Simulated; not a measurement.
Values are calculated unless marked as measured or tabulated.
All-electron atom: At in [Hg] 6p5.

Level of theory: scalar-relativistic Kohn-Sham, r2SCAN, spin-unpolarised, spherical densities, finite nucleus; meta-GGA in the generalised Kohn-Sham scheme; Fermi nuclear charge, rms radius 5.5391 fm; hard spherical wall at 15 bohr (a radial shooting solver on a logarithmic mesh with Libxc functionals).

Energy parts (eV):
| part | energy |
|---|---|
| total | -622124.71 |
| kinetic | 710290.71 |
| electron-nucleus | -1558454.55 |
| Hartree | 237241.53 |
| exchange-correlation | -11202.40 |

Orbitals (lengths in bohr, moments of r in powers of bohr; <r^-3> diverges for s and p1/2; r(90%) holds 90 % of the orbital's charge):
1s: occ. 2; eigenvalue (eV) -95971.98; <r> 0.01529; <r^4> 2.957e-07; r(90%) 0.0281
2s: occ. 2; eigenvalue (eV) -17431.48; <r> 0.06430; <r^4> 0.00004199; r(90%) 0.100
2p: occ. 6; eigenvalue (eV) -14827.24; <r> 0.05883; <r^4> 0.00003574; <r^-3> 34190; r(90%) 0.0961
3s: occ. 2; eigenvalue (eV) -4265.940; <r> 0.1658; <r^4> 0.001493; r(90%) 0.243
3p: occ. 6; eigenvalue (eV) -3524.078; <r> 0.1684; <r^4> 0.001697; <r^-3> 8061; r(90%) 0.252
3d: occ. 10; eigenvalue (eV) -2799.333; <r> 0.1529; <r^4> 0.001307; <r^-3> 952.0; r(90%) 0.237
4s: occ. 2; eigenvalue (eV) -1012.384; <r> 0.3632; <r^4> 0.03176; r(90%) 0.520
4p: occ. 6; eigenvalue (eV) -768.4420; <r> 0.3880; <r^4> 0.04292; <r^-3> 2020; r(90%) 0.561
4d: occ. 10; eigenvalue (eV) -495.0911; <r> 0.4062; <r^4> 0.05649; <r^-3> 213.6; r(90%) 0.603
4f: occ. 14; eigenvalue (eV) -196.6035; <r> 0.4179; <r^4> 0.08113; <r^-3> 44.91; r(90%) 0.657
5s: occ. 2; eigenvalue (eV) -189.8127; <r> 0.7911; <r^4> 0.6983; r(90%) 1.12
5p: occ. 6; eigenvalue (eV) -119.5837; <r> 0.8961; <r^4> 1.195; <r^-3> 405.1; r(90%) 1.28
5d: occ. 10; eigenvalue (eV) -40.6199; <r> 1.122; <r^4> 3.426; <r^-3> 30.90; r(90%) 1.67
6s: occ. 2; eigenvalue (eV) -19.9594; <r> 1.971; <r^4> 29.49; r(90%) 2.87
6p: occ. 5; eigenvalue (eV) -6.9326; <r> 2.618; <r^4> 102.1; <r^-3> 39.93; r(90%) 3.91
7s: occ. 0; eigenvalue (eV) -0.0411; <r> 6.768; <r^4> 3946; r(90%) 10.1
6d: occ. 0; eigenvalue (eV) 1.5435; <r> 8.289; <r^4> 7651; <r^-3> 0.1615; r(90%) 11.7
5f: occ. 0; eigenvalue (eV) 2.7709; <r> 10.03; <r^4> 12480; <r^-3> 0.001735; r(90%) 12.6

The highest occupied level is 6p at -6.933 eV. The density falls to 0.001 e/bohr^3 at r = 4.64 bohr. The electron density at the nucleus is 3.805e+06 e/bohr^3 (large components only). The pressure on the wall is 0.00000109 GPa. Summed over all electrons, <r^2> = 76.09 bohr^2, which gives a Langevin (diamagnetic) susceptibility term of -60.3 x 10^-6 cm^3/mol.

Cost: the calculation behind this took 0.12 s of wall time on one thread (processor not recorded).
